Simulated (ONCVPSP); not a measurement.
# caesium: ONCV pseudisation with PW91, scalar-relativistic reference atom.

- Element: caesium
- Generator: ONCVPSP 4.0.1
- Type: optimised norm-conserving Vanderbilt (ONCV)
- Functional: PW91
- Relativity: scalar-relativistic
- Frozen core: [Kr] 4d10 5s2
- Valence charge: 7
- Reference configuration: 5p6 5d0.5 6s0.5
- Partial waves: 6s: rc 3.60 bohr, ncon 5, nbas 8, qcut 2.3 1/bohr, 2 projectors, debl 1.6 Ha; 5p: rc 2.80 bohr, ncon 4, nbas 7, qcut 6.2 1/bohr, 1 projector; 5d: rc 4.00 bohr, ncon 4, nbas 8, qcut 2.3 1/bohr, 2 projectors, debl 1.8 Ha
- Local potential: polynomial inside 1.85 bohr (lpopt 5, dvloc0 1 Ha)
- Core correction: none

All-electron outer shells of the reference configuration (PW91, scalar-relativistic, ld1.x):

```tsv
shell	level (eV)	outermost node (bohr)	outermost maximum (bohr)
5s	-26.85	0.82	1.54
5p	-13.63	0.89	1.79
6s	-2.14	2.11	4.74
5d	-0.48	1.06	3.42
```

(1) Is a potential produced?

Results:

(1) No. ONCVPSP 4.0.1 stopped with "optimize: ERROR ps0norm > uunorm, code will stop": the continuity conditions at rc already need more norm inside rc than the all-electron wave has, so norm conservation cannot be met. It happened in the s channel.

The ONCVPSP run behind this lasted 0.62 s of wall time on one thread (processor not recorded).
